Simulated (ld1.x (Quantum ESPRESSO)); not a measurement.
# Transferability test, TM potential for Lr

lawrencium, norm-conserving Troullier–Martins (Kleinman–Bylander form), made with ld1.x (Quantum ESPRESSO) 7.5 (revPBE, scalar-relativistic). Core [Rn], reference 5f14 6d0 7s2 7p1. Waves: 7s (bound): rc 2.20 bohr; 7p (bound): rc 4.20 bohr; 6d (bound, empty): rc 2.85 bohr; 5f (bound): rc 1.35 bohr. Local part: all-electron potential smoothed inside 2.25 bohr (lloc = -2). Core correction: a·sin(br)/r model core, default radius (core density twice the valence density).

Energies are relative to the spin-unpolarised reference configuration 5f14 6d0 7s2 7p1; without spin polarisation the order of configurations can differ from experiment. Not all tests gave a result: 1 of 7 tests not solved or not reliable. Left out of the table: 5f13 6d1 7s2 7p1 (solver errors, printed error -2779 eV).

```
valence configuration  charge  ΔE all-electron (eV)  error AE − PS (meV)
     5f14 6d0 7s2 7p0      +1                 3.819                 -3.1
     5f14 6d0 7s1 7p1      +1                 9.411                  +13
 5f14 6d0.5 7s1.5 7p1       0                 1.820                 -5.6
     5f13 6d1 7s2 7p0      +1                17.586                 +520
```

Question: What are ΔE and the potential's error for 5f14 6d0 7s1 7p0?

Answer: ΔE = 18.494 eV all-electron; the error (AE − PS) is +22 meV.

Question: What are ΔE and the potential's error for 5f14 6d0 7s0 7p0?

Answer: ΔE = 40.235 eV all-electron; the error (AE − PS) is -121 meV.

Levels in the configuration 5f14 6d0.5 7s1.5 7p1:

| level | all-electron (eV) | pseudo (eV) |
| --- | --- | --- |
| 5f | -13.878 | -13.829 |
| 6d | -2.680 | -2.671 |
| 7s | -6.353 | -6.354 |
| 7p | -1.841 | -1.848 |

These tests converged, but a pseudo level misses the all-electron one widely, so the file describes the atom poorly there or has found another state: 5f13 6d1 7s2 7p0: 5f by 2.1 eV.

Note: ghost state, extra bound levels that the all-electron valence spectrum of the same l lacks: s at -0.34 eV. A true bound ghost makes a file unfit for plane-wave use.

Run time: the calculation behind this took 2.1 s (wall time) on one thread (processor not recorded).
